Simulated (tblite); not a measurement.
A geometry optimisation, step by step.

Compound: C2H2Cl3F3Ge.
Atom-mapped SMILES: `[F:1][Ge:2]([F:3])([F:4])[C@H:5]([Cl:6])[CH:7]([Cl:8])[Cl:9]` (hydrogens: H10 on C5; H11 on C7)

Computed with GFN2-xTB (tblite), gas phase: L-BFGS steps from a force-field or distance-geometry start until the largest atomic force falls under 0.01 eV/Å. 14 of its 53 geometries are shown.

Step 0: E = -957.2480 eV, largest atomic force 1.923 eV/Å
```
atom  x, y, z in Å  |  force x, y, z in eV/Å
F1     -1.844   -1.852    0.611   -0.071   0.573   0.044
Ge2    -1.454   -0.167    0.285   -1.037  -0.310   0.801
F3     -2.731    0.491   -0.711    0.089  -0.141   0.289
F4     -1.436    0.724    1.790   -0.320  -0.292  -0.189
C5      0.189   -0.016   -0.704    0.528  -0.205  -0.899
Cl6     0.543   -1.636   -1.409   -0.198   0.381  -0.154
C7      1.385    0.349    0.112    1.638   0.357  -0.943
Cl8     1.245    1.897    0.968   -0.314  -0.257  -0.063
Cl9     1.884   -0.966    1.216   -0.377   0.390  -0.040
H10     0.009    0.682   -1.551    0.313  -0.310   0.477
H11     2.215    0.497   -0.633   -0.250  -0.186   0.677
```

Step 4: E = -957.4650 eV, largest atomic force 0.878 eV/Å
```
atom  x, y, z in Å  |  force x, y, z in eV/Å
F1     -1.870   -1.805    0.629   -0.261  -0.216   0.196
Ge2    -1.490   -0.181    0.330    0.737   0.276  -0.390
F3     -2.734    0.474   -0.672   -0.108  -0.053   0.150
F4     -1.493    0.693    1.793   -0.344  -0.003   0.338
C5      0.235   -0.041   -0.729   -0.172   0.236   0.182
Cl6     0.522   -1.611   -1.448    0.021  -0.252  -0.310
C7      1.457    0.361    0.061   -0.134  -0.138  -0.010
Cl8     1.204    1.866    0.949   -0.165   0.099  -0.158
Cl9     1.841   -0.918    1.213    0.017  -0.109   0.193
H10     0.045    0.670   -1.529    0.043   0.126  -0.132
H11     2.288    0.492   -0.623    0.367   0.032  -0.059
```

Step 8: E = -957.5702 eV, largest atomic force 0.440 eV/Å
```
atom  x, y, z in Å  |  force x, y, z in eV/Å
F1     -1.928   -1.779    0.674    0.106   0.218  -0.004
Ge2    -1.422   -0.159    0.331   -0.234  -0.094   0.288
F3     -2.745    0.448   -0.609    0.150  -0.025   0.075
F4     -1.601    0.659    1.843   -0.061  -0.095  -0.036
C5      0.274   -0.038   -0.754    0.248  -0.114  -0.345
Cl6     0.505   -1.616   -1.530    0.013   0.131  -0.014
C7      1.500    0.350    0.029   -0.027  -0.028   0.137
Cl8     1.143    1.860    0.896    0.015   0.064  -0.210
Cl9     1.812   -0.899    1.243    0.070  -0.082   0.006
H10     0.078    0.689   -1.539   -0.004   0.106  -0.126
H11     2.389    0.489   -0.611   -0.277  -0.082   0.228
```

Step 12: E = -957.6010 eV, largest atomic force 0.197 eV/Å
```
atom  x, y, z in Å  |  force x, y, z in eV/Å
F1     -1.935   -1.752    0.693    0.072  -0.063   0.038
Ge2    -1.409   -0.156    0.355    0.065   0.057  -0.037
F3     -2.731    0.438   -0.579    0.022   0.050  -0.031
F4     -1.650    0.637    1.866    0.001  -0.008   0.072
C5      0.301   -0.043   -0.794   -0.161   0.027   0.111
Cl6     0.506   -1.607   -1.566    0.076   0.020  -0.074
C7      1.501    0.338    0.035   -0.066  -0.018  -0.044
Cl8     1.123    1.869    0.846   -0.021   0.018  -0.058
Cl9     1.810   -0.906    1.256   -0.071   0.013  -0.023
H10     0.093    0.708   -1.560    0.069  -0.043   0.014
H11     2.395    0.476   -0.578    0.017  -0.053   0.031
```

Step 16: E = -957.6093 eV, largest atomic force 0.134 eV/Å
```
atom  x, y, z in Å  |  force x, y, z in eV/Å
F1     -1.914   -1.752    0.705    0.074  -0.010   0.014
Ge2    -1.404   -0.148    0.363   -0.035  -0.029   0.018
F3     -2.718    0.448   -0.578    0.004   0.047  -0.020
F4     -1.659    0.627    1.884    0.034  -0.016   0.003
C5      0.286   -0.044   -0.792    0.115  -0.020  -0.066
Cl6     0.522   -1.595   -1.589   -0.014   0.007  -0.001
C7      1.486    0.333    0.033    0.039   0.018   0.032
Cl8     1.113    1.877    0.819   -0.030   0.016   0.013
Cl9     1.792   -0.907    1.256   -0.107  -0.003   0.065
H10     0.108    0.706   -1.564   -0.072   0.024   0.012
H11     2.393    0.459   -0.562   -0.007  -0.033  -0.069
```

Step 20: E = -957.6173 eV, largest atomic force 0.097 eV/Å
```
atom  x, y, z in Å  |  force x, y, z in eV/Å
F1     -1.868   -1.762    0.723    0.014   0.013  -0.014
Ge2    -1.399   -0.145    0.369    0.036  -0.030  -0.006
F3     -2.705    0.475   -0.584    0.028  -0.014   0.048
F4     -1.657    0.613    1.905    0.029  -0.026  -0.061
C5      0.293   -0.047   -0.802   -0.051   0.023  -0.022
Cl6     0.536   -1.583   -1.616   -0.021  -0.012   0.024
C7      1.483    0.330    0.036   -0.034  -0.025  -0.026
Cl8     1.095    1.888    0.794    0.059  -0.070  -0.017
Cl9     1.735   -0.906    1.277   -0.051   0.079   0.025
H10     0.102    0.710   -1.563   -0.037   0.044  -0.021
H11     2.390    0.430   -0.565    0.027   0.018   0.068
```

Step 24: E = -957.6230 eV, largest atomic force 0.124 eV/Å
```
atom  x, y, z in Å  |  force x, y, z in eV/Å
F1     -1.833   -1.768    0.733   -0.027  -0.050  -0.018
Ge2    -1.387   -0.151    0.371    0.032   0.003  -0.048
F3     -2.688    0.489   -0.573   -0.009  -0.032   0.038
F4     -1.647    0.595    1.905    0.031   0.014   0.006
C5      0.287   -0.043   -0.818   -0.020   0.020   0.015
Cl6     0.538   -1.579   -1.629   -0.034  -0.003  -0.021
C7      1.474    0.324    0.029    0.007   0.032  -0.011
Cl8     1.097    1.883    0.774    0.016   0.122   0.014
Cl9     1.678   -0.885    1.301   -0.023  -0.040   0.009
H10     0.087    0.724   -1.569    0.022  -0.031  -0.018
H11     2.397    0.412   -0.549    0.004  -0.035   0.034
```

Step 28: E = -957.6272 eV, largest atomic force 0.121 eV/Å
```
atom  x, y, z in Å  |  force x, y, z in eV/Å
F1     -1.816   -1.783    0.728   -0.011   0.027  -0.038
Ge2    -1.376   -0.160    0.364   -0.069  -0.051   0.086
F3     -2.681    0.489   -0.558   -0.066  -0.023  -0.002
F4     -1.623    0.590    1.899    0.040  -0.005  -0.012
C5      0.280   -0.034   -0.822    0.076  -0.003   0.004
Cl6     0.530   -1.575   -1.636   -0.004   0.044   0.011
C7      1.464    0.330    0.031    0.014   0.011   0.076
Cl8     1.111    1.909    0.764    0.025  -0.059  -0.068
Cl9     1.636   -0.880    1.315   -0.046   0.054  -0.043
H10     0.082    0.726   -1.579    0.032   0.007  -0.008
H11     2.399    0.393   -0.530    0.008  -0.003  -0.007
```

Step 32: E = -957.6314 eV, largest atomic force 0.094 eV/Å
```
atom  x, y, z in Å  |  force x, y, z in eV/Å
F1     -1.806   -1.796    0.719   -0.027  -0.038  -0.015
Ge2    -1.371   -0.174    0.369    0.010   0.060  -0.072
F3     -2.690    0.480   -0.535   -0.050  -0.038   0.005
F4     -1.598    0.579    1.899    0.026   0.014   0.063
C5      0.286   -0.025   -0.829   -0.054   0.007  -0.015
Cl6     0.520   -1.562   -1.650    0.056  -0.010   0.009
C7      1.464    0.335    0.035   -0.007  -0.043  -0.064
Cl8     1.124    1.925    0.735    0.018   0.035  -0.013
Cl9     1.576   -0.862    1.329    0.014  -0.032   0.085
H10     0.088    0.732   -1.590    0.027   0.047   0.029
H11     2.411    0.370   -0.508   -0.013  -0.002  -0.013
```

Step 36: E = -957.6367 eV, largest atomic force 0.099 eV/Å
```
atom  x, y, z in Å  |  force x, y, z in eV/Å
F1     -1.807   -1.816    0.694    0.022   0.095  -0.019
Ge2    -1.375   -0.179    0.362   -0.030  -0.003   0.010
F3     -2.726    0.452   -0.511   -0.017  -0.022   0.025
F4     -1.550    0.576    1.910    0.006  -0.041  -0.048
C5      0.284   -0.012   -0.836    0.009  -0.031  -0.003
Cl6     0.527   -1.549   -1.653    0.026  -0.024  -0.029
C7      1.458    0.331    0.038   -0.014   0.034   0.024
Cl8     1.155    1.948    0.697   -0.006   0.015   0.033
Cl9     1.522   -0.846    1.357    0.020   0.037   0.006
H10     0.106    0.752   -1.594   -0.017   0.014   0.030
H11     2.413    0.346   -0.490    0.002  -0.075  -0.030
```

Step 40: E = -957.6395 eV, largest atomic force 0.069 eV/Å
```
atom  x, y, z in Å  |  force x, y, z in eV/Å
F1     -1.807   -1.806    0.680   -0.004  -0.028   0.013
Ge2    -1.380   -0.177    0.355    0.043   0.026  -0.047
F3     -2.748    0.435   -0.497   -0.021   0.010   0.010
F4     -1.531    0.567    1.905   -0.014  -0.005  -0.004
C5      0.283   -0.011   -0.837    0.010   0.025   0.027
Cl6     0.536   -1.548   -1.659   -0.001   0.047   0.000
C7      1.456    0.333    0.041    0.014  -0.022   0.007
Cl8     1.167    1.958    0.690    0.007  -0.022  -0.017
Cl9     1.509   -0.831    1.372    0.016   0.020   0.001
H10     0.109    0.762   -1.587   -0.013  -0.039  -0.006
H11     2.412    0.322   -0.490   -0.036  -0.011   0.015
```

Step 44: E = -957.6402 eV, largest atomic force 0.033 eV/Å
```
atom  x, y, z in Å  |  force x, y, z in eV/Å
F1     -1.803   -1.808    0.678    0.009   0.001  -0.001
Ge2    -1.377   -0.176    0.351   -0.025  -0.016   0.014
F3     -2.755    0.433   -0.489   -0.007   0.011   0.004
F4     -1.526    0.562    1.904   -0.009   0.000  -0.013
C5      0.283   -0.009   -0.837   -0.004  -0.004  -0.001
Cl6     0.539   -1.541   -1.663    0.001  -0.002  -0.008
C7      1.455    0.332    0.043    0.002   0.004   0.005
Cl8     1.172    1.961    0.682    0.010   0.003  -0.001
Cl9     1.500   -0.825    1.380    0.009  -0.002   0.014
H10     0.109    0.762   -1.588   -0.001   0.004  -0.006
H11     2.410    0.311   -0.485    0.015   0.001  -0.006
```

Step 48: E = -957.6404 eV, largest atomic force 0.015 eV/Å
```
atom  x, y, z in Å  |  force x, y, z in eV/Å
F1     -1.802   -1.809    0.677    0.000  -0.014   0.001
Ge2    -1.381   -0.178    0.349    0.007   0.003  -0.009
F3     -2.760    0.434   -0.487   -0.002   0.004   0.003
F4     -1.528    0.561    1.901   -0.010   0.005   0.004
C5      0.283   -0.008   -0.836    0.004  -0.004  -0.002
Cl6     0.540   -1.539   -1.665   -0.001  -0.007  -0.001
C7      1.456    0.331    0.044    0.000  -0.003  -0.004
Cl8     1.176    1.961    0.681    0.008   0.004  -0.001
Cl9     1.502   -0.823    1.384    0.000   0.009  -0.012
H10     0.108    0.762   -1.588    0.003   0.004   0.014
H11     2.411    0.309   -0.486   -0.010  -0.001   0.007
```

Step 52: E = -957.6405 eV, largest atomic force 0.007 eV/Å
```
atom  x, y, z in Å  |  force x, y, z in eV/Å
F1     -1.800   -1.812    0.677    0.002   0.002  -0.004
Ge2    -1.381   -0.179    0.349   -0.001  -0.002   0.003
F3     -2.762    0.436   -0.484    0.005  -0.004   0.002
F4     -1.530    0.561    1.900   -0.004   0.001  -0.003
C5      0.283   -0.009   -0.836    0.000   0.000   0.001
Cl6     0.540   -1.538   -1.668   -0.001   0.004   0.005
C7      1.456    0.331    0.044    0.000   0.002   0.000
Cl8     1.179    1.963    0.678    0.001   0.000  -0.003
Cl9     1.500   -0.820    1.385   -0.002  -0.003   0.001
H10     0.109    0.763   -1.587    0.000   0.002   0.003
H11     2.411    0.307   -0.484    0.001  -0.002  -0.006
```

Task: Summarise the path.

Result: The energy falls by 0.3925 eV from step 0 to step 52; nine tenths of that is first reached at step 13. It falls at every step. The largest force goes from 1.923 to 0.007 eV/Å. Among the bonds Ge2–C5 changes most, from 1.924 to 2.050 Å; the atoms move by 0.241 Å rms after alignment.

Task: Follow the three bonds and two angles with the largest change from start to end.

Result: 
```json
{"step": "0", "E above end (eV)": "0.3925", "largest force (eV/Å)": "1.923", "Ge2–C5 (Å)": "1.924", "F1–Ge2 (Å)": "1.761", "C5–Cl6 (Å)": "1.801", "F4–Ge2–C5 (°)": "113.2", "C5–C7–H11 (°)": "105.1"}
{"step": "2", "E above end (eV)": "0.2572", "largest force (eV/Å)": "0.869", "Ge2–C5 (Å)": "1.987", "F1–Ge2 (Å)": "1.724", "C5–Cl6 (Å)": "1.771", "F4–Ge2–C5 (°)": "113.0", "C5–C7–H11 (°)": "106.0"}
{"step": "5", "E above end (eV)": "0.1373", "largest force (eV/Å)": "0.774", "Ge2–C5 (Å)": "2.031", "F1–Ge2 (Å)": "1.695", "C5–Cl6 (Å)": "1.752", "F4–Ge2–C5 (°)": "116.3", "C5–C7–H11 (°)": "110.9"}
{"step": "7", "E above end (eV)": "0.0890", "largest force (eV/Å)": "0.464", "Ge2–C5 (Å)": "2.016", "F1–Ge2 (Å)": "1.720", "C5–Cl6 (Å)": "1.770", "F4–Ge2–C5 (°)": "120.1", "C5–C7–H11 (°)": "113.0"}
{"step": "9", "E above end (eV)": "0.0555", "largest force (eV/Å)": "0.418", "Ge2–C5 (Å)": "2.028", "F1–Ge2 (Å)": "1.734", "C5–Cl6 (Å)": "1.772", "F4–Ge2–C5 (°)": "123.6", "C5–C7–H11 (°)": "112.1"}
{"step": "11", "E above end (eV)": "0.0421", "largest force (eV/Å)": "0.174", "Ge2–C5 (Å)": "2.058", "F1–Ge2 (Å)": "1.720", "C5–Cl6 (Å)": "1.759", "F4–Ge2–C5 (°)": "125.1", "C5–C7–H11 (°)": "111.7"}
{"step": "14", "E above end (eV)": "0.0342", "largest force (eV/Å)": "0.121", "Ge2–C5 (Å)": "2.059", "F1–Ge2 (Å)": "1.711", "C5–Cl6 (Å)": "1.756", "F4–Ge2–C5 (°)": "126.2", "C5–C7–H11 (°)": "112.9"}
{"step": "16", "E above end (eV)": "0.0312", "largest force (eV/Å)": "0.134", "Ge2–C5 (Å)": "2.049", "F1–Ge2 (Å)": "1.717", "C5–Cl6 (Å)": "1.760", "F4–Ge2–C5 (°)": "126.6", "C5–C7–H11 (°)": "113.1"}
{"step": "18", "E above end (eV)": "0.0268", "largest force (eV/Å)": "0.136", "Ge2–C5 (Å)": "2.049", "F1–Ge2 (Å)": "1.724", "C5–Cl6 (Å)": "1.760", "F4–Ge2–C5 (°)": "127.0", "C5–C7–H11 (°)": "112.4"}
{"step": "20", "E above end (eV)": "0.0232", "largest force (eV/Å)": "0.097", "Ge2–C5 (Å)": "2.061", "F1–Ge2 (Å)": "1.721", "C5–Cl6 (Å)": "1.756", "F4–Ge2–C5 (°)": "127.3", "C5–C7–H11 (°)": "111.9"}
{"step": "23", "E above end (eV)": "0.0188", "largest force (eV/Å)": "0.128", "Ge2–C5 (Å)": "2.062", "F1–Ge2 (Å)": "1.714", "C5–Cl6 (Å)": "1.753", "F4–Ge2–C5 (°)": "127.7", "C5–C7–H11 (°)": "112.5"}
{"step": "25", "E above end (eV)": "0.0167", "largest force (eV/Å)": "0.103", "Ge2–C5 (Å)": "2.051", "F1–Ge2 (Å)": "1.718", "C5–Cl6 (Å)": "1.757", "F4–Ge2–C5 (°)": "127.9", "C5–C7–H11 (°)": "113.0"}
{"step": "27", "E above end (eV)": "0.0147", "largest force (eV/Å)": "0.124", "Ge2–C5 (Å)": "2.043", "F1–Ge2 (Å)": "1.722", "C5–Cl6 (Å)": "1.760", "F4–Ge2–C5 (°)": "127.6", "C5–C7–H11 (°)": "113.2"}
{"step": "29", "E above end (eV)": "0.0120", "largest force (eV/Å)": "0.117", "Ge2–C5 (Å)": "2.042", "F1–Ge2 (Å)": "1.719", "C5–Cl6 (Å)": "1.761", "F4–Ge2–C5 (°)": "127.0", "C5–C7–H11 (°)": "113.4"}
{"step": "32", "E above end (eV)": "0.0091", "largest force (eV/Å)": "0.094", "Ge2–C5 (Å)": "2.051", "F1–Ge2 (Å)": "1.715", "C5–Cl6 (Å)": "1.759", "F4–Ge2–C5 (°)": "126.5", "C5–C7–H11 (°)": "113.6"}
{"step": "34", "E above end (eV)": "0.0060", "largest force (eV/Å)": "0.102", "Ge2–C5 (Å)": "2.054", "F1–Ge2 (Å)": "1.722", "C5–Cl6 (Å)": "1.758", "F4–Ge2–C5 (°)": "125.6", "C5–C7–H11 (°)": "113.9"}
{"step": "36", "E above end (eV)": "0.0037", "largest force (eV/Å)": "0.099", "Ge2–C5 (Å)": "2.053", "F1–Ge2 (Å)": "1.725", "C5–Cl6 (Å)": "1.758", "F4–Ge2–C5 (°)": "124.6", "C5–C7–H11 (°)": "113.9"}
{"step": "38", "E above end (eV)": "0.0022", "largest force (eV/Å)": "0.075", "Ge2–C5 (Å)": "2.053", "F1–Ge2 (Å)": "1.721", "C5–Cl6 (Å)": "1.759", "F4–Ge2–C5 (°)": "124.2", "C5–C7–H11 (°)": "113.7"}
{"step": "41", "E above end (eV)": "0.0006", "largest force (eV/Å)": "0.048", "Ge2–C5 (Å)": "2.051", "F1–Ge2 (Å)": "1.715", "C5–Cl6 (Å)": "1.761", "F4–Ge2–C5 (°)": "123.9", "C5–C7–H11 (°)": "113.3"}
{"step": "43", "E above end (eV)": "0.0003", "largest force (eV/Å)": "0.030", "Ge2–C5 (Å)": "2.049", "F1–Ge2 (Å)": "1.717", "C5–Cl6 (Å)": "1.760", "F4–Ge2–C5 (°)": "123.8", "C5–C7–H11 (°)": "113.2"}
{"step": "45", "E above end (eV)": "0.0002", "largest force (eV/Å)": "0.031", "Ge2–C5 (Å)": "2.048", "F1–Ge2 (Å)": "1.718", "C5–Cl6 (Å)": "1.759", "F4–Ge2–C5 (°)": "123.7", "C5–C7–H11 (°)": "113.2"}
{"step": "47", "E above end (eV)": "0.0001", "largest force (eV/Å)": "0.016", "Ge2–C5 (Å)": "2.049", "F1–Ge2 (Å)": "1.717", "C5–Cl6 (Å)": "1.759", "F4–Ge2–C5 (°)": "123.6", "C5–C7–H11 (°)": "113.1"}
{"step": "50", "E above end (eV)": "0.0000", "largest force (eV/Å)": "0.013", "Ge2–C5 (Å)": "2.050", "F1–Ge2 (Å)": "1.717", "C5–Cl6 (Å)": "1.760", "F4–Ge2–C5 (°)": "123.6", "C5–C7–H11 (°)": "113.2"}
{"step": "52", "E above end (eV)": "0.0000", "largest force (eV/Å)": "0.007", "Ge2–C5 (Å)": "2.050", "F1–Ge2 (Å)": "1.718", "C5–Cl6 (Å)": "1.760", "F4–Ge2–C5 (°)": "123.6", "C5–C7–H11 (°)": "113.2"}
```

What follows is the cost of the whole relaxation. Hardware: one thread of an Arm Neoverse N1, shared host with 64 logical CPUs at a one-minute load of 59. Cost: 0.87 s of wall time.
